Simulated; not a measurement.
Input (wB97M-V/def2-TZVPD):

Input:
```yaml
crystal:
  periodic: [false, false, false]
  atoms:
    - {symbol: O, position_ang: [1.42178023, -0.15785977, -0.27437465]}
    - {symbol: S, position_ang: [0.12557724, -0.00871813, 0.29948988]}
    - {symbol: F, position_ang: [-0.61887949, 1.23295668, -0.16291058]}
    - {symbol: F, position_ang: [-0.86817359, -1.07713799, -0.12562729]}
basis:
  gaussian:
    orbitals: def2-TZVPD
hamiltonian:
  xc: {name: wB97M-V}
total_charge: 1
magnetization: {spin_polarized: true, initial_magnetization: 1}
output: {forces: true}
```

End of the output:

```
integrals: 0.11 GiB planned
874 factors; their error is unknown
integrals: 0.14 GiB planned
215 factors; integrals over basis functions are off by at most 2.9e-5 eV
mean field: 1.21 GiB planned
mean field evaluation 1: about -18295.1261 eV, gradient 5.8e1 eV
mean field evaluation 2: about -18284.9290 eV, gradient 8.3e1 eV
mean field evaluation 4: about -18305.2356 eV, gradient 4.8e0 eV
mean field evaluation 8: about -18305.3385 eV, gradient 1.2e-1 eV
mean field evaluation 16: about -18305.3693 eV, gradient 2.2e-3 eV
mean field -18305.36926794 eV, -672.7099127718 hartree, gradient 6.2e-5 eV, S^2 0.757671; 0 other end points of the search recorded, 0 dependent functions left out
the calculation of the forces begins
reference -18305.36931689 eV, -672.7099145708 hartree; 21, 20 occupied and 145, 146 virtual orbitals, 874 factors
Total energy: -18305.36931689 eV, -672.7099145708 hartree
Atom 0 at     1.421780    -0.157860    -0.274375 Å, force    -0.381291     0.042451     0.080784 eV/Å
Atom 1 at     0.125577    -0.008718     0.299490 Å, force    -0.089276     0.006571    -0.189769 eV/Å
Atom 2 at    -0.618879     1.232957    -0.162911 Å, force     0.200714    -0.344851     0.059662 eV/Å
Atom 3 at    -0.868174    -1.077138    -0.125627 Å, force     0.269853     0.295829     0.049322 eV/Å
Dipole moment:    -0.028844     0.007230     0.255085 e Å
```
